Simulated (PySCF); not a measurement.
A series of related compounds

GIAO PBE0/pcSseg-1 with x2c-TZVPall-2c (s decontracted) on the heavy atoms, X2C, PBE0-D3(BJ)/def2-SVP geometries, gas phase, PySCF. M is the heaviest atom of each compound, L the lightest kind of atom bonded to it; the spin change is spin–orbit less spin-free X2C; one conformer each, equivalent atoms averaged; a dash stands where the basis or a missing run makes a value unusable.

Known, with spin–orbit coupling:
| compound | M | σ(M), ppm | L | σ(L), ppm | spin change at L, ppm | size of Vzz(M), au |
| --- | --- | --- | --- | --- | --- | --- |
| Mo(CH)Me3 | Mo | -1947 | C | -165.4 | -7.3 | 0.16 |

Q: Fill in the table for: Mo(CH)(NH2)3; Mo(CH)(OH)3; Mo(CH)(OMe)3.

A: 
```json
{"compound": "Mo(CH)(NH2)3", "M": "Mo", "σ(M), ppm": "-571", "L": "C", "σ(L), ppm": "-138.7", "spin change at L, ppm": "-8.9", "size of Vzz(M), au": "2.14"}
{"compound": "Mo(CH)(OH)3", "M": "Mo", "σ(M), ppm": "-307", "L": "C", "σ(L), ppm": "-122.2", "spin change at L, ppm": "-12.0", "size of Vzz(M), au": "0.48"}
{"compound": "Mo(CH)(OMe)3", "M": "Mo", "σ(M), ppm": "-322", "L": "C", "σ(L), ppm": "-119.1", "spin change at L, ppm": "-11.0", "size of Vzz(M), au": "0.40"}
```

Time and hardware: 8 timed runs behind this (inputs of 9 to 18 atoms) needed 34 s to 7.1 min of wall time each (median 2 min), on one thread of Arm Neoverse V1 or Arm Neoverse V2. The hosts were shared, so the times are rough.
